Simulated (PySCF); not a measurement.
## Polarisability and C₆ of Rn⁶⁹⁺ (radon, charge +69)

[Ne] 3s2 3p5, 2P determinant. All numbers are calculated (PySCF 2.14, the non-relativistic Hamiltonian (point nucleus), in an uncontracted even-tempered set (16 s from 21 bohr⁻², ratio 2.5; 10 p from 28 bohr⁻², ratio 2.5; 4 d from 110 bohr⁻², ratio 2.7; 4 f from 170 bohr⁻², ratio 2.7)). Coupled (time-dependent) response in atomic units; α is the mean over directions.

```tsv
method	mean α (bohr³)	α xx, yy, zz	C₆ (like pair)	S(−4)
UHF	0.001382	0.002696, 0.0007255, 0.0007255	2.879e-05	1.176e-05
PBE0	0.001399	0.002734, 0.0007321, 0.0007321	2.858e-05	1.383e-05
```

S(−4) is the Cauchy moment in α(ω) = α(0) + S(−4) ω² + …

Spin-orbit coupling is absent.

α(iu) at PBE0:

```
u (hartree)  α(iu) (bohr³)
          0       0.001399
       2.00       0.001348
       4.00       0.001228
       8.00      0.0009852
       12.0      0.0008200
       16.0      0.0007059
       20.0      0.0006184
       30.0      0.0004614
       40.0      0.0003591
       60.0      0.0002448
        100      0.0001549
```

A single London oscillator, α(iu) = α/(1 + u²/ω²), gives C₆ = (3/4) ω α². Matching the computed C₆ needs ω = 4 × 2.858e-05 / (3 × 0.001399²) = 19.5 hartree.

For an ion, C₆ is the dispersion term alone; charge-induced terms of lower order in 1/R come first.

The components differ because the open shell of this determinant is not spherical; for a pure term their mean is the scalar polarisability.

A non-relativistic calculation at this Z misses sizeable relativistic shifts. Spin-orbit coupling, absent here, splits the open shell strongly.
